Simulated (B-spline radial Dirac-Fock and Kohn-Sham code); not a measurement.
Calculated with a B-spline atomic structure program, using relaxed Dirac-Fock hole states (ΔSCF) with Breit and QED corrections and a finite nucleus. Free atoms and ions in their tabulated ground configurations, energies from the vacuum level.

Question: Order these levels by binding energy, lowest first.
A. Fm²⁺ 1s
B. No⁶⁺ 1s
C. Db²⁺ 1s
D. Am³⁺ 1s
E. Bh²⁺ 1s
F. Hs⁴⁺ 1s

Answer: D (125003.5 eV), A (141939.0 eV), B (149301.2 eV), C (160749.6 eV), E (168862.5 eV), F (173082.7 eV).
